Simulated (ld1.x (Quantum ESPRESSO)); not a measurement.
**What one change does to a pseudopotential (protactinium, TM)**

ld1.x (Quantum ESPRESSO) 7.5 input, shortened:

```
&input
   title='Pa', zed=91., rel=1, dft='PZ', iswitch=3,
   config='[Rn] 5f1.5 6d1.5 7s2 7p0'
 /
 &inputp
   pseudotype=2, tm=.true., lloc=-1, rcloc=2.50,
   nlcc=.true., new_core_ps=.true., rcore=1.40
 /
4
7S  1  0   2.00   0.00  3.35  3.35  0.0
7P  2  1   0.00   0.00  4.05  4.05  0.0
6D  3  2   1.50   0.00  4.20  4.20  0.0
5F  4  3   1.50   0.00  1.80  1.80  0.0
 &test
   configts(1)='5f1.5 6d1.5 7s2 7p0'
 /
```

All-electron outer shells of the reference configuration (LDA (PZ), scalar-relativistic, ld1.x):

```json
{"shell": "6s", "level (eV)": "-47.22", "outermost node (bohr)": "0.80", "outermost maximum (bohr)": "1.37"}
{"shell": "6p", "level (eV)": "-23.51", "outermost node (bohr)": "0.90", "outermost maximum (bohr)": "1.65"}
{"shell": "7s", "level (eV)": "-4.50", "outermost node (bohr)": "1.78", "outermost maximum (bohr)": "3.45"}
{"shell": "5f", "level (eV)": "-3.85", "outermost node (bohr)": "0.45", "outermost maximum (bohr)": "1.11"}
{"shell": "6d", "level (eV)": "-2.87", "outermost node (bohr)": "1.10", "outermost maximum (bohr)": "2.43"}
{"shell": "7p", "level (eV)": "-1.29", "outermost node (bohr)": "2.24", "outermost maximum (bohr)": "4.90"}
```

Change: wave 7s (bound): rc 3.35 bohr becomes 7s (bound): rc 2.80 bohr.

Cutoffs: the cutoffs (Ry, on a coarse ladder) from which the occupation-weighted sum of valence levels, in a spherical-Bessel basis at the reference potential, stays within 10 and 1 mRy of its value at 400 Ry; they do not see the model core or the augmentation charge, which bear on the density cutoff. Errors are all-electron minus pseudo energies relative to the spin-unpolarised reference configuration.

Task: Predict the effect on cutoff, ghosts and configuration errors.

Result: The potential gets neither clearly harder nor softer (80 Ry and 90 Ry → 80 Ry and 90 Ry); both files keep a bound ghost (p, s); of the 9 tests that both files solve, the error grows in 1 and shrinks in 4 by more than 15 % and 0.3 meV (median size 122.5 → 101.9 meV).

| quantity | base | changed |
| --- | --- | --- |
| cutoff, loose | 80 Ry | 80 Ry |
| cutoff, tight | 90 Ry | 90 Ry |
| loose cutoff by channel (10 mRy a level) | s 6 Ry, d 8 Ry, f 80 Ry | s 8 Ry, d 8 Ry, f 80 Ry |
| bound ghosts | s, p | s, p |
| error for 5f2 6d1 7s2 7p0, meV [ΔE -0.26 eV] | -122 | -123 |
| error for 5f2 6d1 7s1 7p0, meV [ΔE 6.55 eV] | -159 | -135 |
| error for 5f2 6d1 7s0 7p0, meV [ΔE 18.66 eV] | -225 | -166 |
| error for 5f2 6d1 7s0 7p1, meV [ΔE 10.53 eV] | -158 | -102 |
| error for 5f1 6d2 7s1 7p0, meV [ΔE 8.03 eV] | -71 | -98 |
| error for 5f2 6d2 7s1 7p0, meV [ΔE 1.63 eV] | -206 | -175 |
| error for 5f1 6d2 7s2 7p0, meV [ΔE 0.78 eV] | -92 | -94 |
| error for 5f1.5 6d1.5 7s2 7p0 (spin-polarised), meV [ΔE -0.64 eV] | +56 | +57 |
| error for 5f2 6d1 7s2 7p0 (spin-polarised), meV [ΔE -0.94 eV] | -58 | -58 |
| s: phases at 4.57 bohr within 0.05 rad from the reference energy up to (Ry; the scan ends near 5) | 0.7 | 0.7 |
| p: phases at 4.57 bohr within 0.05 rad from the reference energy up to (Ry; the scan ends near 5) | n/a | n/a |
| d: phases at 4.57 bohr within 0.05 rad from the reference energy up to (Ry; the scan ends near 5) | 3.1 | 3.1 |
| f: phases at 4.57 bohr within 0.05 rad from the reference energy up to (Ry; the scan ends near 5) | 2.2 | 2.2 |

 A true bound ghost makes a file unfit for plane-wave use even where its test errors are small: the radial tests pick states by their node count and pass the ghost by.

Cost: of two timed runs behind this, the shorter took 3.1 s of wall time and the longer 4.6 s, on one thread (processor not recorded).
